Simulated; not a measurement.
trans-[FeF2(en)2]+ (C4H16F2FeN4⁺). The state is a sextet with charge 1. Geometry PBE-D4/def2-SVP, basis def2-TZVP.

| run | HOMO (eV) | LUMO (eV) |
| --- | --- | --- |
| A | -9.34 | -7.95 |
| B | -10.71 | -7.08 |
| C | -11.12 | -6.69 |
| D | -8.60 | -8.36 |

HSE06 is defined as in plane-wave codes, on full-range PBE exchange. Single mean-field runs in def2-TZVP are fitted with def2-universal-jkfit.

HOMO and LUMO are taken over both spins.

Q: The runs used HSE06, PBE, PBE0, r2SCAN. Estimate which is which.

A: A r2SCAN (0 % exact exchange); B HSE06 (range-separated); C PBE0 (25 % exact exchange); D PBE (0 % exact exchange). Exact exchange lowers occupied and raises empty levels; among semilocal functionals meta-GGAs tend to open the gap a little, and such runs are hard to tell apart. The gap grows from 0.24 eV (PBE) to 4.42 eV (PBE0).

Run times: 4 timed runs behind this (inputs of 27 atoms) took 8 to 11 s of wall time each, on one NVIDIA H100 GPU, with 2 threads of AMD EPYC 7R13. Among them: PBE-D4/def2-TZVP single point, 11 s. The hosts and some GPUs were shared, and the program was a development build.
